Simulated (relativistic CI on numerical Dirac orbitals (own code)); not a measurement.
**Crystal-field levels of Sg5+, 6d**

Calculated by Dirac-Coulomb-Breit CI, KLI orbitals optimised for each configuration, model QED (radiative potential, 1s self-energy scaled to tabulated hydrogen-like ionisation energies), valence Slater integrals scaled by 0.7, one configuration in a parametric crystal field (own radial code).

Field parameters in Wybourne normalisation: Td as Oh with Dq negative (B⁴₀ = 21Dq, B⁴₄ = √(5/14) B⁴₀). The field is a parameter set, without covalency.

S is read from ⟨S²⟩ = S(S + 1).

Levels (cm⁻¹, degeneracy): 0 (4), 14536 (4), 17090 (2).

**Question.** Which field gives this pattern?
A. Td, 10Dq = -8950 cm⁻¹
B. Td, 10Dq = -4950 cm⁻¹
C. Td, 10Dq = -16850 cm⁻¹
D. Td, 10Dq = -12900 cm⁻¹

**Answer.** B. Td, 10Dq = -4950 cm⁻¹, ground level with S = 0.50.
